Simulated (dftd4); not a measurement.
C₆H₅CuO, singlet, at a GFN2-xTB geometry (such geometries of metal compounds can be far from the true shape); D4 for bp86 run with dftd4.

Here is a job for dftd4.
```
$ dftd4 mol.xyz --func bp86 --charge 0 --json dftd4.json --noedisp

# file mol.xyz
13

Cu     0.18570993     0.08131519     0.31045826
C     -1.69158748    -0.52365510    -0.52738324
C     -0.70150524    -1.47033567    -0.87167620
C      0.28648960    -0.81046375    -1.63550854
C     -0.09297826     0.54404009    -1.76328993
C     -1.31549713     0.72129759    -1.07843083
H     -2.61114127    -0.73229888    -0.00827553
H     -0.73605161    -2.52519129    -0.66032254
H      1.13508477    -1.27547793    -2.10692370
H      0.41642099     1.28977982    -2.34892538
H     -1.89887404     1.62548294    -1.05188948
O      1.63071372     0.71402643     2.72612537
C      1.05895574     0.46367574     1.77029609
```

The log (banner, timings and long lists left out):

```
                    ____  _____ _____     ____  _  _
      -------------|  _ \|  ___|_   _|---|  _ \| || |------------
     |             | | | | |_    | | ___ | | | | || |_           |
     |             | |_| |  _|   | ||___|| |_| |__   _|          |
     |             |____/|_|     |_|     |____/   |_|            |
     |             ===================================           |
     |            E. Caldeweyher, S. Ehlert & S. Grimme          |
     |          Mulliken Center for Theoretical Chemistry        |
     |                    University of Bonn                     |
      -----------------------------------------------------------

Rational (Becke-Johnson) damping: bp86-D4-ATM
---------------------
  s6         1.0000
  s8         3.3550
  s9         1.0000
  a1         0.4365
  a2         4.9241
 alp        16.0000
--------------------

Dispersion energy:      -1.8013006625965E-02 Eh

[Info] JSON dump of results written to 'dftd4.json'
```
